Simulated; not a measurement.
SiMe(NMe2)3 (C7H21N3Si), 32 atoms. Hardware: 4 threads of Arm Neoverse V2 on a shared host.

Correlated methods freeze 15 core orbitals.

(1) How many basis functions does each of these runs have, and roughly what does it cost? PBE-D4/def2-SVP, charge 0 singlet, energy, from earlier orbitals; r2SCAN-D4/def2-SVP, charge 1 doublet, relaxation, 8 steps; revPBE-D4/def2-TZVP, charge 0 singlet, energy, from earlier orbitals; BLYP-D4/def2-TZVP, charge 0 singlet, energy, from earlier orbitals; PBE0-D4/def2-SVP, charge 1 doublet, energy, from earlier orbitals; r2SCAN-D4/def2-TZVP, charge 0 singlet, energy, from earlier orbitals; PBE-D4/def2-TZVP, charge 0 singlet, energy and forces, from earlier orbitals; PBE-D4/def2-SVP, charge 1 doublet at the geometry of the charge 0 singlet, energy, from earlier orbitals; MP2/def2-SVP, charge 0 singlet, energy, from earlier orbitals; PBE0-D4/def2-TZVP, charge 0 singlet, energy, from earlier orbitals; PBE-D4/def2-SVP, charge 1 doublet, energy, from earlier orbitals; r2SCAN-D4/def2-SVP, charge 0 triplet at the geometry of the charge 0 singlet, energy, from earlier orbitals.

Results:

(1) Other jobs shared the machine, so times can vary by a factor of up to 3. A dash marks memory too small to be measured apart from the calling script's.

```json
{"run": "PBE-D4/def2-SVP, charge 0 singlet, energy, from earlier orbitals", "functions": "263", "fitting or Cholesky vectors": "3036", "wall time": "5.5 s", "peak host memory (GiB)": "–"}
{"run": "MP2/def2-SVP, charge 0 singlet, energy, from earlier orbitals", "functions": "263", "fitting or Cholesky vectors": "2715", "wall time": "10 s", "peak host memory (GiB)": "1"}
{"run": "PBE-D4/def2-SVP, charge 1 doublet at the geometry of the charge 0 singlet, energy, from earlier orbitals", "functions": "263", "fitting or Cholesky vectors": "3036", "wall time": "11 s", "peak host memory (GiB)": "–"}
{"run": "PBE-D4/def2-SVP, charge 1 doublet, energy, from earlier orbitals", "functions": "263", "fitting or Cholesky vectors": "3036", "wall time": "11 s", "peak host memory (GiB)": "–"}
{"run": "revPBE-D4/def2-TZVP, charge 0 singlet, energy, from earlier orbitals", "functions": "473", "fitting or Cholesky vectors": "2901", "wall time": "12 s", "peak host memory (GiB)": "1.3"}
{"run": "BLYP-D4/def2-TZVP, charge 0 singlet, energy, from earlier orbitals", "functions": "473", "fitting or Cholesky vectors": "2901", "wall time": "12 s", "peak host memory (GiB)": "1.3"}
{"run": "PBE-D4/def2-TZVP, charge 0 singlet, energy and forces, from earlier orbitals", "functions": "473", "fitting or Cholesky vectors": "2901", "wall time": "15 s", "peak host memory (GiB)": "1.3"}
{"run": "r2SCAN-D4/def2-TZVP, charge 0 singlet, energy, from earlier orbitals", "functions": "473", "fitting or Cholesky vectors": "2901", "wall time": "22 s", "peak host memory (GiB)": "1.4"}
{"run": "PBE0-D4/def2-SVP, charge 1 doublet, energy, from earlier orbitals", "functions": "263", "fitting or Cholesky vectors": "3036", "wall time": "25 s", "peak host memory (GiB)": "1.7"}
{"run": "PBE0-D4/def2-TZVP, charge 0 singlet, energy, from earlier orbitals", "functions": "473", "fitting or Cholesky vectors": "2917", "wall time": "26 s", "peak host memory (GiB)": "2.6"}
{"run": "r2SCAN-D4/def2-SVP, charge 0 triplet at the geometry of the charge 0 singlet, energy, from earlier orbitals", "functions": "263", "fitting or Cholesky vectors": "3036", "wall time": "29 s", "peak host memory (GiB)": "–"}
{"run": "r2SCAN-D4/def2-SVP, charge 1 doublet, relaxation, 8 steps", "functions": "263", "fitting or Cholesky vectors": "3036", "wall time": "2 min", "peak host memory (GiB)": "–"}
```
